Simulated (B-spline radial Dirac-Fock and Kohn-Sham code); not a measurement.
# Total conversion coefficients of Mt against transition energy

These are calculated numbers from a radial atomic solver; the model is a Dirac-Hartree-Slater potential of the neutral atom with a Latter tail (no hole, which puts coefficients of high multipoles low close above an edge), finite nucleus with surface currents. Subshells within 1 keV of threshold and pair formation are left out.

| energy (keV) | E1 | E2 | E3 | E4 | E5 | M2 |
| --- | --- | --- | --- | --- | --- | --- |
| 13.2 | 9.42 | 316000 | 1.07e+08 | 4.30e+10 | 8.98e+12 | 1.57e+06 |
| 13.7 | 8.55 | 263000 | 8.36e+07 | 3.14e+10 | 6.28e+12 | 1.31e+06 |
| 20 | 3.19 | 40700 | 7.19e+06 | 1.34e+09 | 1.73e+11 | 207000 |
| 20.9 | 2.84 | 32800 | 5.42e+06 | 9.35e+08 | 1.14e+11 | 167000 |
| 21 | 2.81 | 32000 | 5.26e+06 | 8.99e+08 | 1.09e+11 | 163000 |
| 24.9 | 1.80 | 13900 | 1.78e+06 | 2.25e+08 | 2.22e+10 | 71700 |
| 29.1 | 2.74 | 12900 | 1000000 | 6.81e+07 | 5.28e+09 | 59300 |
| 46.7 | 1.32 | 2210 | 89000 | 2.27e+06 | 7.87e+07 | 11600 |
| 50 | 1.11 | 1590 | 60300 | 1.43e+06 | 4.41e+07 | 8470 |
| 51 | 1.06 | 1450 | 53900 | 1.25e+06 | 3.74e+07 | 7740 |
| 53.7 | 0.933 | 1130 | 40300 | 885000 | 2.43e+07 | 6110 |
| 53.8 | 0.929 | 1120 | 39800 | 874000 | 2.39e+07 | 6050 |
| 60 | 0.708 | 667 | 21500 | 424000 | 9.81e+06 | 3680 |
| 74.3 | 0.416 | 244 | 6530 | 106000 | 1.82e+06 | 1410 |
| 100 | 0.200 | 61.5 | 1280 | 16400 | 199000 | 385 |
| 130 | 0.105 | 18.7 | 315 | 3310 | 31300 | 127 |
| 200 | 0.131 | 2.98 | 34.5 | 266 | 1780 | 46.6 |
| 293 | 0.0613 | 0.710 | 5.63 | 32.7 | 167 | 13.0 |
| 438 | 0.0291 | 0.204 | 1.06 | 4.46 | 17.1 | 3.67 |
| 494 | 0.0235 | 0.148 | 0.683 | 2.60 | 9.14 | 2.55 |
| 500 | 0.0230 | 0.143 | 0.654 | 2.47 | 8.59 | 2.46 |
| 620 | 0.0159 | 0.0849 | 0.320 | 1.02 | 3.03 | 1.31 |
| 683 | 0.0136 | 0.0683 | 0.239 | 0.706 | 1.96 | 0.992 |
| 1000 | 0.00731 | 0.0312 | 0.0862 | 0.199 | 0.433 | 0.346 |
| 1280 | 0.00494 | 0.0194 | 0.0485 | 0.0998 | 0.191 | 0.180 |
| 1540 | 0.00368 | 0.0138 | 0.0325 | 0.0624 | 0.111 | 0.111 |
| 2000 | 0.00244 | 0.00846 | 0.0189 | 0.0338 | 0.0553 | 0.0571 |

Problem. How fast do they fall between 1280 and 2000 keV?

Solution. As powers of the energy: E1 E^-1.58, E2 E^-1.87, E3 E^-2.12, E4 E^-2.43, E5 E^-2.78, M2 E^-2.57. Within one type (E or M) the higher multipoles fall faster.
